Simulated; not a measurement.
Harmonic frequencies (cm⁻¹) at PBE0-D4/def2-TZVP from the program: 96, 248, 259, 303, 330, 359, 465, 506, 555, 593, 871, 1111, 1245, 1653, 1988.

Question: Which molecule is it?
A. `F[C]1=C(F)[Se][AlH]1`
B. `OC(O)F`
C. `FC#C[TeH]`
D. `C=C=CN`

Answer: A.

Wall-clock times of runs on species here: PBE0-D4/def2-TZVP vibrational analysis (4 runs), 60 s to 2 min each. They ran on 2 to 4 threads of Arm Neoverse V1 (where recorded). Some shared hosts; development build.
